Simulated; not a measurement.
Q: Species: No V. Configuration: [Rn] 5f12 (the NIST ground configuration). Method: Dirac Kohn-Sham, BLYP, spin-unpolarised, spherical densities, point nucleus; open shells are shared between the two j in proportion to 2j + 1; computed with a radial shooting solver on a logarithmic mesh with Libxc functionals.

Spin-orbit splittings of the eigenvalues, e(l+1/2) - e(l-1/2), with zeta = 2 splitting/(2l+1) and mean radii in bohr:

shell  occ.  splitting (eV)  zeta (eV)  <r> j=l-1/2  <r> j=l+1/2
2p        6            6501       4334      0.03802      0.04974
3p        6            1538       1026       0.1168       0.1377
3d       10           290.0      116.0       0.1180       0.1240
4p        6           421.4      280.9       0.2665       0.3060
4d       10           73.69      29.47       0.2992       0.3103
4f       14           20.71      5.918       0.2921       0.2974
5p        6           111.4      74.24       0.5604       0.6427
5d       10           16.38      6.553       0.6980       0.7254
5f       12           2.589     0.7398       0.9643       0.9911
6p        6               ?          ?        1.295        1.533

Estimate the 6p splitting.

A: 18.88 eV (zeta = 12.59 eV).

The calculation behind this took 0.23 s of wall time on one thread (processor not recorded).
